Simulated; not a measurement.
Two isomers of C2H2BF: A = `FC1=CB1`, B = `FB1C=C1`.

Calculated with an electronic-structure code (gas phase, PBE0-D4/def2-TZVP geometries, no zero-point term in ΔE). CCSD(T)/CBS is the MP2 limit (def2-TZVPP, def2-QZVPP) plus CCSD(T) − MP2 in def2-TZVPP, frozen cores. DFT in def2-TZVPP. B3LYP here is the variant with VWN-RPA as its local correlation; programs differ in this.

Question: Which is lower in electronic energy at CCSD(T)/CBS, and by how much? (Estimate.)

Answer: the program gave: B, by 43.5 kcal/mol.

Question: Give E(B) − E(A) in kcal/mol with BLYP-D4, PBE0-D4, B3LYP-D4, ωB97M-V, B2PLYP, B3LYP, CCSD(T)/def2-SVP. (An estimate is asked.)

Answer: the program gave: BLYP-D4 -40.7, PBE0-D4 -41.0, B3LYP-D4 -41.9, ωB97M-V -42.0, B2PLYP -42.8, B3LYP -41.9, CCSD(T)/def2-SVP -44.5. None reverses the order clearly.

Question: Does the order hold for the free energy at 298.15 K (harmonic terms from PBE0-D4)? (Best estimate.)

Answer: Computed: Yes: G(B) − G(A) = -42.1 kcal/mol.

Largest T1 diagnostic: 0.012.

From r2SCAN to r2SCAN0 (25 % exact exchange), in def2-TZVPP and without D4, E(B) − E(A) moves by −1.0 kcal/mol. At CCSD(T), def2-SVP lies −1.0 kcal/mol from the extrapolated value and def2-TZVPP +0.3 kcal/mol.

Wall times of runs on species here (6 atoms): CCSD(T)/def2-SVP single point (2 runs), 0.5 to 0.75 s each; PBE0-D4/def2-TZVP vibrational analysis (2 runs), 20 to 27 s each. They ran on 2 threads of AMD EPYC 7B13 or AMD EPYC 9R45. The hosts were shared, and the program was a development build.
